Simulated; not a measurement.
Steps of a relaxation of `[CH3][AlH][SnH2][SiH3]` with RKS PBE0-D4/def2-TZVP.

```sh
$ dft run in.yaml --threads 4 --pin off --events-out ev --progress --plain --max-ram 10444MiB
```

```yaml
crystal:
  periodic: [false, false, false]
  atoms:
    - {symbol: C, position_ang: [-1.659701, 1.742242, -0.333089]}
    - {symbol: Al, position_ang: [-1.320340, 0.108144, -1.373086]}
    - {symbol: Sn, position_ang: [0.647226, -1.527201, -0.592506]}
    - {symbol: Si, position_ang: [1.794493, -0.551270, 1.515777]}
    - {symbol: H, position_ang: [-2.709993, 1.763162, 0.032297]}
    - {symbol: H, position_ang: [-0.989545, 1.854687, 0.542914]}
    - {symbol: H, position_ang: [-1.540111, 2.643076, -0.974449]}
    - {symbol: H, position_ang: [-2.213279, -0.214522, -2.668989]}
    - {symbol: H, position_ang: [1.871648, -1.756179, -1.802399]}
    - {symbol: H, position_ang: [0.100351, -3.126124, -0.192968]}
    - {symbol: H, position_ang: [2.338330, 0.820188, 1.204228]}
    - {symbol: H, position_ang: [2.925857, -1.395785, 2.040860]}
    - {symbol: H, position_ang: [0.775563, -0.395117, 2.616109]}
basis:
  gaussian: {orbitals: def2-TZVP}
hamiltonian: {xc: pbe0, dispersion: d4}
relax: {f_tol: 0.005, max_steps: 150}
```

Positions (Å) and forces (eV/Å) along the path, 10 of 10 steps:

```xyz
13
step=1 energy=-21482.8790 eV
C    -1.660    1.742   -0.333   -0.090    0.294    0.163
Al   -1.320    0.108   -1.373   -0.089    0.112   -0.016
Sn    0.647   -1.527   -0.593    0.149   -0.173    0.024
Si    1.794   -0.551    1.516    0.063    0.079    0.126
H    -2.710    1.763    0.032    0.495   -0.018   -0.165
H    -0.990    1.855    0.543   -0.329   -0.049   -0.425
H    -1.540    2.643   -0.974   -0.045   -0.422    0.298
H    -2.213   -0.215   -2.669    0.113    0.031    0.160
H     1.872   -1.756   -1.802   -0.200    0.042    0.189
H     0.100   -3.126   -0.193    0.076    0.256   -0.070
H     2.338    0.820    1.204   -0.110   -0.286    0.067
H     2.926   -1.396    2.041   -0.244    0.168   -0.125
H     0.776   -0.395    2.616    0.212   -0.034   -0.226
13
step=2 energy=-21482.9065 eV
C    -1.652    1.730   -0.334   -0.046    0.096    0.033
Al   -1.303    0.102   -1.362   -0.084    0.130    0.025
Sn    0.647   -1.505   -0.569   -0.077    0.038   -0.064
Si    1.785   -0.556    1.498    0.103    0.116    0.230
H    -2.692    1.747    0.023    0.140   -0.007   -0.051
H    -0.994    1.848    0.536   -0.087   -0.022   -0.122
H    -1.533    2.620   -0.971   -0.015   -0.120    0.083
H    -2.186   -0.225   -2.647    0.017   -0.005    0.015
H     1.840   -1.725   -1.762    0.126   -0.025   -0.132
H     0.097   -3.070   -0.191   -0.059   -0.163    0.041
H     2.328    0.802    1.193   -0.021   -0.071    0.020
H     2.904   -1.401    2.009   -0.058    0.038   -0.033
H     0.778   -0.403    2.591    0.061   -0.006   -0.044
13
step=3 energy=-21482.9137 eV
C    -1.664    1.742   -0.337   -0.001   -0.002    0.001
Al   -1.306    0.113   -1.354    0.004    0.005    0.001
Sn    0.655   -1.520   -0.579   -0.054    0.063    0.004
Si    1.791   -0.555    1.509    0.041   -0.001    0.033
H    -2.701    1.757    0.015    0.008   -0.010   -0.007
H    -1.011    1.865    0.530   -0.003   -0.001   -0.004
H    -1.546    2.625   -0.975    0.003   -0.014   -0.003
H    -2.183   -0.222   -2.638   -0.004   -0.002   -0.003
H     1.853   -1.741   -1.783    0.019    0.000   -0.014
H     0.099   -3.093   -0.195   -0.010   -0.025    0.006
H     2.335    0.798    1.206   -0.001   -0.006   -0.005
H     2.905   -1.403    2.012    0.001    0.001    0.002
H     0.793   -0.401    2.604   -0.003   -0.008   -0.012
13
step=4 energy=-21482.9118 eV rejected
C    -1.671    1.745   -0.342    0.013   -0.036   -0.028
Al   -1.311    0.117   -1.362    0.022    0.007    0.062
Sn    0.652   -1.505   -0.568   -0.021    0.020   -0.023
Si    1.815   -0.571    1.518   -0.096    0.073   -0.024
H    -2.709    1.755    0.008   -0.004    0.010   -0.002
H    -1.018    1.868    0.525   -0.008   -0.003   -0.013
H    -1.551    2.624   -0.984   -0.010    0.015    0.006
H    -2.189   -0.225   -2.644    0.007   -0.003   -0.003
H     1.847   -1.730   -1.775    0.021   -0.004   -0.027
H     0.093   -3.080   -0.193   -0.016   -0.031    0.006
H     2.332    0.791    1.215    0.083   -0.011   -0.010
H     2.926   -1.424    2.019   -0.003    0.024    0.007
H     0.804   -0.399    2.597    0.013   -0.060    0.049
13
step=5 energy=-21482.9145 eV
C    -1.668    1.742   -0.341    0.000   -0.008   -0.008
Al   -1.310    0.115   -1.358    0.004    0.009    0.010
Sn    0.651   -1.510   -0.574    0.000    0.009    0.006
Si    1.803   -0.560    1.515   -0.009    0.001   -0.005
H    -2.706    1.755    0.009   -0.007   -0.001   -0.001
H    -1.017    1.865    0.526    0.002    0.000    0.002
H    -1.549    2.624   -0.981   -0.001    0.003   -0.005
H    -2.187   -0.223   -2.642    0.002   -0.005   -0.001
H     1.850   -1.732   -1.780   -0.003   -0.002    0.001
H     0.090   -3.086   -0.195    0.003    0.002   -0.001
H     2.346    0.792    1.211    0.005    0.000    0.003
H     2.916   -1.408    2.018    0.001   -0.008   -0.006
H     0.802   -0.408    2.607    0.004   -0.001    0.006
13
step=6 energy=-21482.9148 eV
C    -1.675    1.746   -0.346    0.004   -0.008   -0.003
Al   -1.309    0.116   -1.356   -0.006    0.011    0.001
Sn    0.651   -1.507   -0.571    0.002    0.005    0.005
Si    1.809   -0.565    1.518   -0.009    0.003   -0.003
H    -2.713    1.757    0.002   -0.006   -0.001   -0.001
H    -1.025    1.873    0.523    0.002    0.002    0.004
H    -1.557    2.626   -0.988   -0.001    0.003   -0.005
H    -2.185   -0.224   -2.641    0.006   -0.008    0.000
H     1.849   -1.730   -1.778   -0.002    0.001    0.000
H     0.090   -3.084   -0.195    0.001    0.002    0.001
H     2.355    0.787    1.216    0.005    0.000    0.003
H     2.921   -1.417    2.017    0.001   -0.008   -0.006
H     0.810   -0.413    2.613    0.004   -0.001    0.005
13
step=7 energy=-21482.9160 eV
C    -1.719    1.771   -0.373    0.017   -0.001    0.015
Al   -1.309    0.130   -1.346   -0.032    0.004   -0.027
Sn    0.653   -1.483   -0.549    0.009    0.001    0.011
Si    1.852   -0.596    1.540   -0.001    0.004   -0.001
H    -2.764    1.766   -0.043    0.004    0.000   -0.002
H    -1.087    1.931    0.503   -0.013   -0.001   -0.016
H    -1.610    2.639   -1.033   -0.001   -0.003    0.003
H    -2.163   -0.248   -2.638    0.014    0.004    0.018
H     1.835   -1.706   -1.772    0.001   -0.002    0.003
H     0.078   -3.058   -0.186    0.003   -0.001    0.000
H     2.422    0.751    1.258    0.004   -0.009    0.004
H     2.955   -1.484    1.999   -0.013    0.008   -0.008
H     0.876   -0.448    2.655    0.008   -0.005   -0.001
13
step=8 energy=-21482.9162 eV
C    -1.730    1.775   -0.381    0.007   -0.001    0.009
Al   -1.314    0.132   -1.348   -0.009    0.002   -0.015
Sn    0.652   -1.475   -0.543    0.003   -0.003    0.000
Si    1.862   -0.601    1.546    0.003    0.000    0.004
H    -2.775    1.769   -0.053    0.002    0.001    0.000
H    -1.100    1.940    0.496   -0.007   -0.002   -0.009
H    -1.621    2.641   -1.043    0.000   -0.002    0.001
H    -2.163   -0.250   -2.641    0.009    0.001    0.013
H     1.834   -1.703   -1.765    0.001    0.005    0.000
H     0.079   -3.052   -0.183   -0.002    0.001    0.006
H     2.442    0.743    1.272   -0.001   -0.005    0.000
H     2.960   -1.501    1.990   -0.008    0.004   -0.006
H     0.894   -0.456    2.669    0.003   -0.001   -0.002
13
step=9 energy=-21482.9162 eV
C    -1.732    1.776   -0.383    0.002    0.001   -0.002
Al   -1.314    0.134   -1.351   -0.006   -0.004    0.004
Sn    0.651   -1.471   -0.542   -0.002    0.001   -0.001
Si    1.863   -0.602    1.547    0.003    0.001   -0.001
H    -2.777    1.768   -0.056    0.000    0.000    0.000
H    -1.103    1.941    0.494    0.000   -0.001   -0.001
H    -1.625    2.642   -1.046    0.000    0.001    0.001
H    -2.164   -0.252   -2.641    0.004    0.000    0.001
H     1.835   -1.696   -1.763    0.000   -0.001    0.002
H     0.079   -3.048   -0.178    0.000    0.002   -0.003
H     2.447    0.740    1.275    0.000    0.000    0.001
H     2.960   -1.508    1.985   -0.001    0.001    0.000
H     0.900   -0.458    2.674    0.000    0.000   -0.002
13
step=10 energy=-21482.9162 eV
C    -1.731    1.775   -0.382   -0.002   -0.001   -0.001
Al   -1.316    0.132   -1.350    0.002    0.002   -0.002
Sn    0.651   -1.472   -0.542    0.001    0.002    0.000
Si    1.863   -0.601    1.546   -0.002   -0.003    0.001
H    -2.776    1.769   -0.055    0.000    0.001    0.001
H    -1.101    1.939    0.494    0.001    0.000    0.001
H    -1.622    2.642   -1.045    0.000    0.000    0.000
H    -2.162   -0.252   -2.642   -0.001    0.000    0.000
H     1.836   -1.697   -1.763   -0.002   -0.001    0.000
H     0.078   -3.048   -0.179    0.002    0.000    0.000
H     2.447    0.742    1.275    0.000    0.000   -0.001
H     2.959   -1.506    1.984    0.001    0.001    0.001
H     0.897   -0.458    2.671    0.001    0.001    0.001
```

Hardware: 4 threads of an Arm Neoverse V1 on a shared host. Wall time 47 s, peak host memory 0.64 GiB.
